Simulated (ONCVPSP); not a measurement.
## PBE ONCV dataset for thorium (Th), fully relativistic all-electron reference.

ONCVPSP 4.0.1 was run on this input:

```
# ATOM AND REFERENCE CONFIGURATION
# atsym  z   nc   nv     iexc    psfile
  Th 90.00   13    4        4      upf
#
#   n    l    f
    1    0    2.00
    2    0    2.00
    2    1    6.00
    3    0    2.00
    3    1    6.00
    3    2   10.00
    4    0    2.00
    4    1    6.00
    4    2   10.00
    4    3   14.00
    5    0    2.00
    5    1    6.00
    5    2   10.00
    6    0    2.00
    6    1    6.00
    6    2    2.00
    7    0    0.50
#
# PSEUDOPOTENTIAL AND OPTIMIZATION
# lmax
    3
#
#   l,   rc,      ep,       ncon, nbas, qcut
    0    2.60    0.00    5    8    5.20
    1    3.15    0.00    3    6    5.40
    2    3.15    0.00    4    8    5.50
    3    3.15    0.43    3    8    3.20
#
# LOCAL POTENTIAL
# lloc, lpopt,  rc(5),   dvloc0
    4    5    1.95   -1.00
#
# VANDERBILT-KLEINMAN-BYLANDER PROJECTORs
# l, nproj, debl
    0    2    1.00
    1    2    1.00
    2    2    2.70
    3    2    1.50
#
# MODEL CORE CHARGE
# icmod, fcfact, rcfact
    2    0.35    0.60
#
# LOG DERIVATIVE ANALYSIS
# epsh1, epsh2, depsh
   -4.00    5.00    0.02
#
# OUTPUT GRID
# rlmax, drl
    6.00    0.01
#
# TEST CONFIGURATIONS
# ncnf
    4
# nvcnf
#   n    l    f
    4
    6    0    2.00
    6    1    6.00
    6    2    2.00
    7    0    2.00
#
    4
    6    0    2.00
    6    1    6.00
    6    2    2.00
    7    0    1.00
#
    4
    6    0    2.00
    6    1    6.00
    6    2    2.00
    7    0    0.00
#
    5
    6    0    2.00
    6    1    6.00
    6    2    2.00
    7    0    1.00
    7    1    1.00
#
```

Command:

```bash
oncvpspr.x < Th.dat > Th.out
```

Resulting log (shortened: citation, most of the input echo, consistency checks and plot data are left out):

```
ONCVPSP  (Optimized Norm-Conservinng Vanderbilt PSeudopotential)
relativistic version 4.0.1

#   n    l    f        energy (Ha)
    1    0    2.00    -4.0360440D+03
    2    0    2.00    -7.4784064D+02
    2    1    6.00    -5.9420349D+02    -7.2043354D+02
    3    0    2.00    -1.8763971D+02
    3    1    6.00    -1.4631954D+02    -1.7523273D+02
    3    2   10.00    -1.2066105D+02    -1.2659014D+02
    4    0    2.00    -4.7424690D+01
    4    1    6.00    -3.4429985D+01    -4.1881397D+01
    4    2   10.00    -2.4199292D+01    -2.5576594D+01
    4    3   14.00    -1.2237183D+01    -1.2588286D+01
    5    0    2.00    -1.0705752D+01
    5    1    6.00    -6.8921796D+00    -8.5987637D+00
    5    2   10.00    -3.5653387D+00    -3.8165003D+00
    6    0    2.00    -2.0201919D+00
    6    1    6.00    -1.1245038D+00    -1.4136087D+00
    6    2    2.00    -4.1971878D-01    -4.4299176D-01
    7    0    0.50    -4.4678981D-01

Reference configufation results
  iterations    24
  all-electron total energy (Ha)   -2.65360709D+04

Begin loop to  construct optimized pseudo wave functions
and semi-local pseudopoentials for all angular momenta

Calculating optimized projector #   1

 for l=   0

    Fraction of norm inside rc  0.972149
    Optimizing pswf for qcut=   5.21 a_B^-1,  ecut=  13.55 Ha
    Residual kinetic energy error=  1.04D-05 Ha

    Energy error per electron        Cutoff
         Ha          eV             Ha
         0.01000     0.27211        7.93
         0.00100     0.02721       10.20
         0.00010     0.00272       11.85
         0.00001     0.00027       14.69

Calculating optimized projector #   2

 for l=   0

    Fraction of norm inside rc  0.147880
    Optimizing pswf for qcut=   5.21 a_B^-1,  ecut=  13.55 Ha
    Residual kinetic energy error=  1.09D-05 Ha

    Energy error per electron        Cutoff
         Ha          eV             Ha
         0.01000     0.27211        7.01
         0.00100     0.02721        9.84
         0.00010     0.00272       11.79
         0.00001     0.00027       14.43

WARNING wellstate: moderately localized bound state found for n= 7 l=  1
WARNING scattering state with energy  0.05000000
WARNING will be used for the first projector

   Wellstate for l =  1  n =  8 kap= -2
     eigenvalue =   0.0500
     asymptotic potential =   0.5500
     half-point radius =  9.2773

Calculating optimized projector #   1

 for l=   1

    Fraction of norm inside rc  0.955814
    Optimizing pswf for qcut=   5.40 a_B^-1,  ecut=  14.58 Ha
    Residual kinetic energy error=  2.26D-08 Ha

    Energy error per electron        Cutoff
         Ha          eV             Ha
         0.01000     0.27211        3.00
         0.00100     0.02721        4.16
         0.00010     0.00272        7.74
         0.00001     0.00027        9.39

Calculating optimized projector #   2

 for l=   1

    Fraction of norm inside rc  0.111735
    Optimizing pswf for qcut=   5.40 a_B^-1,  ecut=  14.58 Ha
    Residual kinetic energy error=  3.04D-09 Ha

    Energy error per electron        Cutoff
         Ha          eV             Ha
         0.01000     0.27211        2.66
         0.00100     0.02721        4.24
         0.00010     0.00272        8.47
         0.00001     0.00027       10.47

   Wellstate for l =  1  n =  8 kap=  1
     eigenvalue =  -0.4136

Calculating optimized projector #   1

 for l=   1

    Fraction of norm inside rc  0.982893
    Optimizing pswf for qcut=   5.40 a_B^-1,  ecut=  14.58 Ha
    Residual kinetic energy error=  6.07D-09 Ha

    Energy error per electron        Cutoff
         Ha          eV             Ha
         0.01000     0.27211        4.21
         0.00100     0.02721        5.52
         0.00010     0.00272        6.59
         0.00001     0.00027        7.54

Calculating optimized projector #   2

 for l=   1

    Fraction of norm inside rc  0.139997
    Optimizing pswf for qcut=   5.40 a_B^-1,  ecut=  14.58 Ha
    Residual kinetic energy error=  3.29D-09 Ha

    Energy error per electron        Cutoff
         Ha          eV             Ha
         0.01000     0.27211        3.43
         0.00100     0.02721        4.72
         0.00010     0.00272        5.84
         0.00001     0.00027        9.69

   Wellstate for l =  2  n =  9 kap= -3
     eigenvalue =   2.2803
     asymptotic potential =   2.7803
     half-point radius =  5.1211

Calculating optimized projector #   1

 for l=   2

    Fraction of norm inside rc  0.654836
    Optimizing pswf for qcut=   5.51 a_B^-1,  ecut=  15.16 Ha
    Residual kinetic energy error=  3.67D-09 Ha

    Energy error per electron        Cutoff
         Ha          eV             Ha
         0.01000     0.27211        3.16
         0.00100     0.02721        4.22
         0.00010     0.00272        6.11
         0.00001     0.00027        9.70

Calculating optimized projector #   2

 for l=   2

    Fraction of norm inside rc  0.189236
    Optimizing pswf for qcut=   5.51 a_B^-1,  ecut=  15.16 Ha
    Residual kinetic energy error=  1.60D-06 Ha

    Energy error per electron        Cutoff
         Ha          eV             Ha
         0.01000     0.27211        5.33
         0.00100     0.02721        9.04
         0.00010     0.00272       12.67
         0.00001     0.00027       14.03

   Wellstate for l =  2  n =  9 kap=  2
     eigenvalue =   2.2570

Calculating optimized projector #   1

 for l=   2

    Fraction of norm inside rc  0.693791
    Optimizing pswf for qcut=   5.51 a_B^-1,  ecut=  15.16 Ha
    Residual kinetic energy error=  3.83D-09 Ha

    Energy error per electron        Cutoff
         Ha          eV             Ha
         0.01000     0.27211        3.42
         0.00100     0.02721        4.66
         0.00010     0.00272        5.68
         0.00001     0.00027        8.99

Calculating optimized projector #   2

 for l=   2

    Fraction of norm inside rc  0.192986
    Optimizing pswf for qcut=   5.51 a_B^-1,  ecut=  15.16 Ha
    Residual kinetic energy error=  1.65D-06 Ha

    Energy error per electron        Cutoff
         Ha          eV             Ha
         0.01000     0.27211        5.22
         0.00100     0.02721        6.44
         0.00010     0.00272       12.61
         0.00001     0.00027       14.01

WARNING wellstate: localized bound state found for n= 5 l= 3
WARNING this state with energy -0.46546700
WARNING will be used for the first projector

   Wellstate for l =  3  n =  8 kap= -4
     eigenvalue =   1.0345
     asymptotic potential =   1.5345
     half-point radius =  6.8174

Calculating optimized projector #   1

 for l=   3

    Fraction of norm inside rc  0.958356
    Optimizing pswf for qcut=   3.20 a_B^-1,  ecut=   5.11 Ha
    Residual kinetic energy error=  7.95D-02 Ha

    Energy error per electron        Cutoff
         Ha          eV             Ha
         0.01000     0.27211       24.68
         0.00100     0.02721       40.35
         0.00010     0.00272       88.38

Calculating optimized projector #   2

 for l=   3

    Fraction of norm inside rc  0.200366
    Optimizing pswf for qcut=   3.20 a_B^-1,  ecut=   5.11 Ha
    Residual kinetic energy error=  3.59D-01 Ha

    Energy error per electron        Cutoff
         Ha          eV             Ha
         0.01000     0.27211       30.26
         0.00100     0.02721       47.01
         0.00010     0.00272       91.95

   Wellstate for l =  3  n =  5 kap=  3
     eigenvalue =   0.4300

   Wellstate for l =  3  n =  8 kap=  3
     eigenvalue =   1.0101

Calculating optimized projector #   1

 for l=   3

    Fraction of norm inside rc  0.964095
    Optimizing pswf for qcut=   3.20 a_B^-1,  ecut=   5.11 Ha
    Residual kinetic energy error=  8.35D-02 Ha

    Energy error per electron        Cutoff
         Ha          eV             Ha
         0.01000     0.27211       24.96
         0.00100     0.02721       41.63
         0.00010     0.00272       91.44

Calculating optimized projector #   2

 for l=   3

    Fraction of norm inside rc  0.200907
    Optimizing pswf for qcut=   3.20 a_B^-1,  ecut=   5.11 Ha
    Residual kinetic energy error=  3.72D-01 Ha

    Energy error per electron        Cutoff
         Ha          eV             Ha
         0.01000     0.27211       31.85
         0.00100     0.02721       47.40
         0.00010     0.00272       92.79

Construct Vanderbilt / Kleinmman-Bylander projectors

B matrix Hermiticity error, ll=  0  kap= -1
   1   2    1.6965D-04

  Orthonormal projector coefficients  6.7497E+00  9.5155E-01

B matrix Hermiticity error, ll=  1  kap= -2
   1   2   -7.3006D-05

  Orthonormal projector coefficients  4.3709E+00  6.7605E-01

B matrix Hermiticity error, ll=  1  kap=  1
   1   2   -9.9884D-05

  Orthonormal projector coefficients  3.8838E+00  6.6718E-01

B matrix Hermiticity error, ll=  2  kap= -3
   1   2    1.2003D-04

  Orthonormal projector coefficients  3.8995E+00  5.7674E-01

B matrix Hermiticity error, ll=  2  kap=  2
   1   2    1.2742D-04

  Orthonormal projector coefficients  3.7993E+00  5.7844E-01

B matrix Hermiticity error, ll=  3  kap= -4
   1   2    1.2489D-04

  Orthonormal projector coefficients -5.1359E+00 -2.6830E+00

B matrix Hermiticity error, ll=  3  kap=  3
   1   2    1.2992D-04

  Orthonormal projector coefficients -5.1725E+00 -2.6787E+00

 Orthonormal scalar projector coefficients, l =  1
  4.1923E+00  6.8210E-01  7.2092E-03  1.1979E-05

 Orthonormal spin-orbit projector coefficients, l =  1
  5.3131E-01 -2.6035E-01  5.9839E-02 -1.1934E-04

 Orthonormal scalar projector coefficients, l =  2
  3.8581E+00  5.7817E-01  5.6792E-04  3.3279E-06

 Orthonormal spin-orbit projector coefficients, l =  2
  7.5487E-02 -4.5028E-02  9.0150E-03 -6.1148E-05

 Orthonormal scalar projector coefficients, l =  3
 -5.1514E+00 -2.6812E+00 -1.7162E-04 -1.5906E-05

 Orthonormal spin-orbit projector coefficients, l =  3
  1.9167E-02 -1.8067E-02  9.3828E-03 -1.2893E-03

Model core correction analysis
  based on d2Exc/dn_idn_j

d2excae - all-electron derivatives

   -2.040694D-02   -1.570426D-02   -5.145925D-03   -2.027779D-03
   -1.570434D-02   -1.579131D-02   -9.048547D-03   -3.594120D-03
   -5.145860D-03   -9.048353D-03   -1.487122D-02   -1.460849D-02
   -2.027520D-03   -3.593229D-03   -1.460937D-02   -2.346340D-02

d2excps - pseudofunction derivatives with no core correction

   -3.465786D-02   -2.623374D-02   -8.794136D-03   -3.789071D-03
   -2.623494D-02   -2.340194D-02   -1.304438D-02   -5.852757D-03
   -8.794063D-03   -1.304365D-02   -2.051905D-02   -1.961704D-02
   -3.788342D-03   -5.850123D-03   -1.962163D-02   -3.060745D-02

rms 2nd derivative error    6.571068E-03

amplitude prefactor, scale prefactor
   13.0173    1.1324

d2excps - pseudofunction derivatives with core correction

   -2.322740D-02   -1.937155D-02   -8.081602D-03   -2.173093D-03
   -1.937166D-02   -1.943316D-02   -1.277939D-02   -4.858925D-03
   -8.081263D-03   -1.277869D-02   -2.064247D-02   -1.948944D-02
   -2.172038D-03   -4.856237D-03   -1.949403D-02   -3.036174D-02

rms 2nd derivative error    3.750005E-03

Pseudoatom total energy  -36.059247

Diagnostic tests using Vanderbilt-Kleinman-Bylander pseudopotentials
  relativistic with J = L +/- 1/2 projectors

   l  kap   rcore       rmatch      e in        delta e    norm test   slope test

   0  -1   2.6068702   2.6860204  -2.0201919   0.0000006   1.0001300   1.0001214
   0  -1   2.6068702   2.6860204  -0.4467898   0.0000012   1.0000293   1.0000246

   1  -2   3.1568561   3.2527051  -1.1245038  -0.0000004   1.0000770   1.0000763
   1   1   3.1568561   3.2527051  -1.4136087   0.0000000   1.0001010   1.0000944
   1  -2   3.1568561   3.2527051   0.0500000   0.0000075   1.0000996   1.0000996
   1   1   3.1568561   3.2527051   0.0147476   0.0000063   1.0000817   1.0000817

   2  -3   3.1568561   3.2527051  -0.4197188  -0.0000009   1.0000206   1.0000308
   2   2   3.1568561   3.2527051  -0.4429918   0.0000004   1.0000243   1.0000216
   2  -3   3.1568561   3.2527051   2.2802812   0.0000080   1.0001384   1.0001384
   2   2   3.1568561   3.2527051   2.2620418   0.0000059   1.0001364   1.0001364

   3  -4   3.1568561   3.2527051  -0.4654670  -0.0003742   0.9970548   0.9964188
   3   3   3.1568561   3.2527051  -0.4899434  -0.0003631   0.9968427   0.9962635
   3  -4   3.1568561   3.2527051   1.0345330  -0.0010008   0.9993477   0.9993477
   3   3   3.1568561   3.2527051   1.0300204  -0.0009808   0.9992943   0.9992943

Diagnostic tests using Vanderbilt-Kleinman-Bylander pseudopotentials
  relativistic with scalar and spin-orbit non-local projectors

   l  kap   rcore       rmatch      e in        delta e    norm test   slope test

   0  -1   2.6068702   2.6860204  -2.0201919   0.0000006   1.0001300   1.0001214
   0  -1   2.6068702   2.6860204  -0.4467898   0.0000012   1.0000293   1.0000246

   1  -2   3.1568561   3.2527051  -1.1245038  -0.0000004   1.0000763   1.0000758
   1   1   3.1568561   3.2527051  -1.4136087  -0.0000001   1.0001032   1.0000965
   1  -2   3.1568561   3.2527051   0.0500000   0.0000092   1.0001002   1.0001002
   1   1   3.1568561   3.2527051   0.0147476   0.0000037   1.0000798   1.0000798

   2  -3   3.1568561   3.2527051  -0.4197188  -0.0000739   1.0000618   0.9996490
   2   2   3.1568561   3.2527051  -0.4429918  -0.0000993   1.0000694   0.9995907
   2  -3   3.1568561   3.2527051   2.2802812  -0.0000157   1.0001732   1.0001732
   2   2   3.1568561   3.2527051   2.2620418  -0.0000782   1.0001782   1.0001782

   3  -4   3.1568561   3.2527051  -0.4654670  -0.0003196   0.9969243   0.9963824
   3   3   3.1568561   3.2527051  -0.4899434  -0.0003074   0.9967099   0.9962194
   3  -4   3.1568561   3.2527051   1.0345330  -0.0009467   0.9993250   0.9993250
   3   3   3.1568561   3.2527051   1.0300204  -0.0009266   0.9992724   0.9992724

Ghost test for J = L + 1/2

 Testing for bound ghosts
   n   l    E NL Schr. Eq   E Basis Diag.   E Cutoff

   1   0       -2.020191       -2.020191     39.05
   2   0       -0.446789       -0.443390     39.05

   2   1       -1.124504       -1.124481     15.84

   3   2       -0.419720       -0.419631     34.59

   4   3       -0.465841       -0.464207     39.17

 Testing for highly-localized positive-energy ghosts
       l    <radius>/rc     E Basis Diag.   E Cutoff

       0        0.620186        1.305834     39.05  WARNING - GHOST(+)

Ghost test for J = L - 1/2

 Testing for bound ghosts
   n   l    E NL Schr. Eq   E Basis Diag.   E Cutoff

   1   0       -2.020191       -2.020191     39.05
   2   0       -0.446789       -0.443390     39.05

   2   1       -1.413609       -1.413589     15.84

   3   2       -0.442991       -0.442934     34.59

   4   3       -0.490307       -0.488619     39.17

 Testing for highly-localized positive-energy ghosts
       l    <radius>/rc     E Basis Diag.   E Cutoff

       0        0.620186        1.305834     39.05  WARNING - GHOST(+)

Test configuration 0

   n   l kap    f        eae           eps        diff
   1   0  -1  2.0000-4036.04401982
   2   0  -1  2.0000 -747.84063709
   2   1  -2  4.0000 -594.20349232
   2   1   1  2.0000 -720.43354303
   3   0  -1  2.0000 -187.63970873
   3   1  -2  4.0000 -146.31954161
   3   1   1  2.0000 -175.23273004
   3   2  -3  6.0000 -120.66105118
   3   2   2  4.0000 -126.59013985
   4   0  -1  2.0000  -47.42469017
   4   1  -2  4.0000  -34.42998460
   4   1   1  2.0000  -41.88139747
   4   2  -3  6.0000  -24.19929176
   4   2   2  4.0000  -25.57659363
   4   3  -4  8.0000  -12.23718255
   4   3   3  6.0000  -12.58828635
   5   0  -1  2.0000  -10.70575162
   5   1  -2  4.0000   -6.89217960
   5   1   1  2.0000   -8.59876368
   5   2  -3  6.0000   -3.56533872
   5   2   2  4.0000   -3.81650027
   6   0  -1  2.0000   -2.02019185   -2.02019122    6.37E-07
   6   1  -2  4.0000   -1.12450380   -1.12450424   -4.47E-07
   6   1   1  2.0000   -1.41360874   -1.41360872    2.48E-08
   6   2  -3  1.2000   -0.41971878   -0.41971965   -8.66E-07
   6   2   2  0.8000   -0.44299176   -0.44299139    3.77E-07
   7   0  -1  0.5000   -0.44678981   -0.44678861    1.20E-06

    Total energies and differences
      AE_ref= -2.65360709E+04  AE_tst= -2.65360709E+04  dif=  0.00E+00
      PS_ref= -3.60592466E+01  PS_tst= -3.60592466E+01  dif= -5.68E-14
      PSP excitation error=  5.68E-14

Test configuration 1

   n   l kap    f        eae           eps        diff
   1   0  -1  2.0000-4035.69617312
   2   0  -1  2.0000 -747.49454197
   2   1  -2  4.0000 -593.85744282
   2   1   1  2.0000 -720.08730751
   3   0  -1  2.0000 -187.29361801
   3   1  -2  4.0000 -145.97345461
   3   1   1  2.0000 -174.88663628
   3   2  -3  6.0000 -120.31505097
   3   2   2  4.0000 -126.24414692
   4   0  -1  2.0000  -47.07861275
   4   1  -2  4.0000  -34.08395373
   4   1   1  2.0000  -41.53532482
   4   2  -3  6.0000  -23.85330239
   4   2   2  4.0000  -25.23059109
   4   3  -4  8.0000  -11.89118773
   4   3   3  6.0000  -12.24228649
   5   0  -1  2.0000  -10.36014484
   5   1  -2  4.0000   -6.54687991
   5   1   1  2.0000   -8.25324072
   5   2  -3  6.0000   -3.22063757
   5   2   2  4.0000   -3.47168400
   6   0  -1  2.0000   -1.67688681   -1.67589094    9.96E-04
   6   1  -2  4.0000   -0.78310087   -0.78292792    1.73E-04
   6   1   1  2.0000   -1.07076245   -1.07004085    7.22E-04
   6   2  -3  1.2000   -0.10575828   -0.10594878   -1.90E-04
   6   2   2  0.8000   -0.12484605   -0.12503856   -1.93E-04
   7   0  -1  2.0000   -0.16239569   -0.16231248    8.32E-05

    Total energies and differences
      AE_ref= -2.65360709E+04  AE_tst= -2.65365225E+04  dif= -4.52E-01
      PS_ref= -3.60592466E+01  PS_tst= -3.65107737E+01  dif= -4.52E-01
      PSP excitation error= -6.71E-05

Test configuration 2

   n   l kap    f        eae           eps        diff
   1   0  -1  2.0000-4035.91911153
   2   0  -1  2.0000 -747.71639381
   2   1  -2  4.0000 -594.07926781
   2   1   1  2.0000 -720.30924808
   3   0  -1  2.0000 -187.51548586
   3   1  -2  4.0000 -146.19532192
   3   1   1  2.0000 -175.10850477
   3   2  -3  6.0000 -120.53686031
   3   2   2  4.0000 -126.46595073
   4   0  -1  2.0000  -47.30049734
   4   1  -2  4.0000  -34.30581473
   4   1   1  2.0000  -41.75720646
   4   2  -3  6.0000  -24.07513904
   4   2   2  4.0000  -25.45243423
   4   3  -4  8.0000  -12.11302871
   4   3   3  6.0000  -12.46412974
   5   0  -1  2.0000  -10.58180715
   5   1  -2  4.0000   -6.76838129
   5   1   1  2.0000   -8.47485941
   5   2  -3  6.0000   -3.44180379
   5   2   2  4.0000   -3.69291392
   6   0  -1  2.0000   -1.89743058   -1.89707618    3.54E-04
   6   1  -2  4.0000   -1.00294176   -1.00288470    5.71E-05
   6   1   1  2.0000   -1.29121480   -1.29095435    2.60E-04
   6   2  -3  1.2000   -0.30871311   -0.30880362   -9.05E-05
   6   2   2  0.8000   -0.33052560   -0.33061403   -8.84E-05
   7   0  -1  1.0000   -0.34742437   -0.34739315    3.12E-05

    Total energies and differences
      AE_ref= -2.65360709E+04  AE_tst= -2.65362693E+04  dif= -1.98E-01
      PS_ref= -3.60592466E+01  PS_tst= -3.62576195E+01  dif= -1.98E-01
      PSP excitation error= -7.52E-06

Test configuration 3

   n   l kap    f        eae           eps        diff
   1   0  -1  2.0000-4036.17693552
   2   0  -1  2.0000 -747.97280774
   2   1  -2  4.0000 -594.33564038
   2   1   1  2.0000 -720.56576993
   3   0  -1  2.0000 -187.77183675
   3   1  -2  4.0000 -146.45166420
   3   1   1  2.0000 -175.36486202
   3   2  -3  6.0000 -120.79314579
   3   2   2  4.0000 -126.72223357
   4   0  -1  2.0000  -47.55675819
   4   1  -2  4.0000  -34.56202132
   4   1   1  2.0000  -42.01346342
   4   2  -3  6.0000  -24.33130779
   4   2   2  4.0000  -25.70861890
   4   3  -4  8.0000  -12.36919886
   4   3   3  6.0000  -12.72030668
   5   0  -1  2.0000  -10.83746806
   5   1  -2  4.0000   -7.02370142
   5   1   1  2.0000   -8.73042629
   5   2  -3  6.0000   -3.69652817
   5   2   2  4.0000   -3.94775541
   6   0  -1  2.0000   -2.15021810   -2.15058269   -3.65E-04
   6   1  -2  4.0000   -1.25263160   -1.25268024   -4.86E-05
   6   1   1  2.0000   -1.54298527   -1.54325646   -2.71E-04
   6   2  -3  1.2000   -0.53623978   -0.53610644    1.33E-04
   6   2   2  0.8000   -0.56101479   -0.56088366    1.31E-04
   7   0  -1  0.0000   -0.55036410   -0.55036410    0.00E+00

    Total energies and differences
      AE_ref= -2.65360709E+04  AE_tst= -2.65358218E+04  dif=  2.49E-01
      PS_ref= -3.60592466E+01  PS_tst= -3.58101322E+01  dif=  2.49E-01
      PSP excitation error= -3.55E-06

Test configuration 4

   n   l kap    f        eae           eps        diff
   1   0  -1  2.0000-4035.74430552
   2   0  -1  2.0000 -747.54216348
   2   1  -2  4.0000 -593.90502692
   2   1   1  2.0000 -720.13492257
   3   0  -1  2.0000 -187.34135028
   3   1  -2  4.0000 -146.02118520
   3   1   1  2.0000 -174.93435864
   3   2  -3  6.0000 -120.36275177
   3   2   2  4.0000 -126.29184085
   4   0  -1  2.0000  -47.12639379
   4   1  -2  4.0000  -34.13171989
   4   1   1  2.0000  -41.58310149
   4   2  -3  6.0000  -23.90105631
   4   2   2  4.0000  -25.27834794
   4   3  -4  8.0000  -11.93894853
   4   3   3  6.0000  -12.29004818
   5   0  -1  2.0000  -10.40782184
   5   1  -2  4.0000   -6.59442995
   5   1   1  2.0000   -8.30088125
   5   2  -3  6.0000   -3.26798288
   5   2   2  4.0000   -3.51906575
   6   0  -1  2.0000   -1.72409852   -1.72328220    8.16E-04
   6   1  -2  4.0000   -0.82920130   -0.82893467    2.67E-04
   6   1   1  2.0000   -1.11768564   -1.11701618    6.69E-04
   6   2  -3  1.2000   -0.14163682   -0.14179080   -1.54E-04
   6   2   2  0.8000   -0.16203635   -0.16218156   -1.45E-04
   7   0  -1  1.0000   -0.19071405   -0.19066214    5.19E-05
   7   1  -2  0.6667   -0.06217918   -0.06216296    1.62E-05
   7   1   1  0.3333   -0.08633033   -0.08631090    1.94E-05

    Total energies and differences
      AE_ref= -2.65360709E+04  AE_tst= -2.65364052E+04  dif= -3.34E-01
      PS_ref= -3.60592466E+01  PS_tst= -3.63935178E+01  dif= -3.34E-01
      PSP excitation error= -2.11E-05
```

The run took about 7.3 s on one core of a shared server CPU.
